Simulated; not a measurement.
Reactions of `BBC[SiH3]`.

Calculated with an electronic-structure code (gas phase, PBE0-D4/def2-TZVP geometries, no zero-point term in ΔE). CBS: MP2 limit from def2 TZ/QZ plus the TZ coupled-cluster correction, frozen cores. This one scheme is used for every species. Double bonds are as drawn, so ΔE can hold a change between cis and trans. Functionals use def2-TZVPP. Triplets are unrestricted, without spin–orbit coupling. For As, Ga, Ge outer-core shells are correlated without core-valence functions, which leaves a few kJ/mol of doubt a bond. Scalar relativity is left out up to krypton. Each species was taken in one conformer, which may not be the lowest.

```tsv
reaction	PBE-D4 (kJ/mol)	MP2/CBS(def2) (kJ/mol)	PBE0-D4 (kJ/mol)	CCSD(T)/CBS(def2) (kJ/mol)
`BBC[SiH3]` + `CO[CH2][GaH2]` → `BBCOC` + `[SiH3][CH2][GaH2]`	-13	-12	-14	-13
`BBC[SiH3]` + `F[SiH2][SiH](F)F` → `F[SiH2]BC[SiH3]` + `B[SiH](F)F`	28	17	24	17
`BBC[SiH3]` + `B/C=C(/C)F` → `B/C=C(\F)[SiH3]` + `BBCC`	62	64	65	60
`BBC[SiH3]` + `C=NCO` → `C=NCO[SiH3]` + `BBC`	-67	-78	-70	-76
`BBC[SiH3]` → `BB[SiH3]` + `[CH2]` (triplet)	491	517	488	496
`BBC[SiH3]` + `[SiH3][AsH2]` → `[SiH3]C[AsH][SiH3]` + `BB`	53	44	53	47
`BBC[SiH3]` → `BC(B)[SiH3]`	-38	-52	-40	-44
`BBC[SiH3]` + `[NH2][Al]([NH2])[OH]` → `BBN` + `[NH2][Al]([OH])[CH2][SiH3]`	-48	-39	-46	-40
`BBC[SiH3]` + `O[SiH2][GeH3]` → `BO[SiH2][GeH3]` + `BC[SiH3]`	-136	-154	-139	-149
`BBC[SiH3]` + `BC=C` → `B/C=C/[SiH3]` + `BBC`	15	18	17	17
```

Largest T1 diagnostic: 0.015, for `BB[SiH3]`.

Wall-clock times of runs on species here (3 to 13 atoms): PBE-D4/def2-TZVPP single point (27 runs), 0.5 to 4.6 s each on 2 to 4 threads; CCSD(T)/def2-TZVPP single point (27 runs), 1 s to 9.7 min each on 2 to 4 threads, plus one NVIDIA H100 GPU for one of the runs. They ran on various AMD EPYC, Arm Neoverse and Intel Xeon processors (where recorded). Some hosts and some GPUs were shared, so the times are rough. The program was a development build.
